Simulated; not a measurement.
C$_{6}$H$_{15}$O, charge +1, triplet, at a GFN2-xTB geometry of the parent state (a higher spin typed on purpose: for a closed-shell molecule this is an excited state); R2SCAN/6-31G* in the program.

The input:
Input:
```yaml
crystal:
  periodic: [false, false, false]
  atoms:
    - {symbol: C, position_ang: [1.51690442, -1.41971904, -0.24378573]}
    - {symbol: C, position_ang: [1.40505215, -0.07373810, 0.48414863]}
    - {symbol: C, position_ang: [2.01623325, 1.03976375, -0.36381501]}
    - {symbol: C, position_ang: [-0.02692007, 0.26556411, 0.93788271]}
    - {symbol: C, position_ang: [-1.05411537, 0.38736354, -0.17379600]}
    - {symbol: C, position_ang: [-2.37166067, 0.98323651, 0.26509911]}
    - {symbol: O, position_ang: [-1.34287486, -1.02525699, -0.61158989]}
    - {symbol: H, position_ang: [0.99879037, -2.21740868, 0.29055638]}
    - {symbol: H, position_ang: [1.20911345, -1.35273697, -1.29212350]}
    - {symbol: H, position_ang: [2.56418651, -1.71381692, -0.27863193]}
    - {symbol: H, position_ang: [1.99290782, -0.14922192, 1.40299502]}
    - {symbol: H, position_ang: [1.54026238, 1.12375991, -1.33877963]}
    - {symbol: H, position_ang: [3.07020753, 0.83878908, -0.53175862]}
    - {symbol: H, position_ang: [1.93627406, 1.99739621, 0.14226544]}
    - {symbol: H, position_ang: [0.00382205, 1.21808948, 1.46647643]}
    - {symbol: H, position_ang: [-0.37865578, -0.48306837, 1.65105011]}
    - {symbol: H, position_ang: [-0.64768996, 0.92780748, -1.03290850]}
    - {symbol: H, position_ang: [-2.77234369, 0.44338393, 1.11865954]}
    - {symbol: H, position_ang: [-2.22326304, 2.01889486, 0.55474022]}
    - {symbol: H, position_ang: [-3.10154716, 0.96724142, -0.54110959]}
    - {symbol: H, position_ang: [-1.90738052, -1.04673974, -1.40881562]}
    - {symbol: H, position_ang: [-0.45464738, -1.46513842, -0.74429878]}
basis:
  gaussian:
    orbitals: 6-31G*
hamiltonian:
  xc: r2scan
total_charge: 1
magnetization: {spin_polarized: true, initial_magnetization: 2}
```

It wrote (shortened):

```
Functional definition: r2SCAN
1809 factors; their error is unknown
mean field evaluation 1: about -8471.8360 eV, gradient 6.8e1 eV
mean field evaluation 2: about -8442.3721 eV, gradient 1.0e2 eV
mean field evaluation 4: about -8490.1993 eV, gradient 2.2e1 eV
mean field evaluation 8: about -8493.4272 eV, gradient 2.2e0 eV
mean field evaluation 16: about -8493.4674 eV, gradient 4.7e-2 eV
mean field evaluation 32: about -8493.3429 eV, gradient 2.2e-5 eV
mean field evaluation 64: about -8493.1185 eV, gradient 4.1e0 eV
mean field evaluation 96: about -8493.0398 eV, gradient 1.3e0 eV
mean field -8493.34293058 eV, -312.1245957044 hartree, gradient 9.2e-6 eV, S^2 2.005197; 10 other end points of the search recorded, 0 dependent functions left out
reference -8493.34294025 eV, -312.1245960595 hartree; 30, 28 occupied and 105, 107 virtual orbitals, 1809 factors
Total energy: -8493.34294025 eV, -312.1245960595 hartree
```
